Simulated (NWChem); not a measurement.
|  | SMILES | formula | geometry optimised at |
|---|---|---|---|
| A | [OH][Be][OH] | BeH2O2 | PBE0/def2-SVP |
| B | [SiH3][Cd][SH] | CdSiH4S | PBE0/def2-SVP |
| C | [SiH3][Be][SH] | BeSiH4S | PBE0/def2-SVP |
| D | [SiH3][Te]S | SiH4TeS | PBE0/def2-SVP |

Task: Rank by vertical ionisation energy (ΔSCF), lowest first, as NWChem gives it at CAM-B3LYP/def2-SVP; def2 core potentials past Kr. Flexible species stand in one conformer each, which need not be the lowest.

Result: D (8.64 eV), B (9.41 eV), C (10.37 eV), A (11.53 eV)
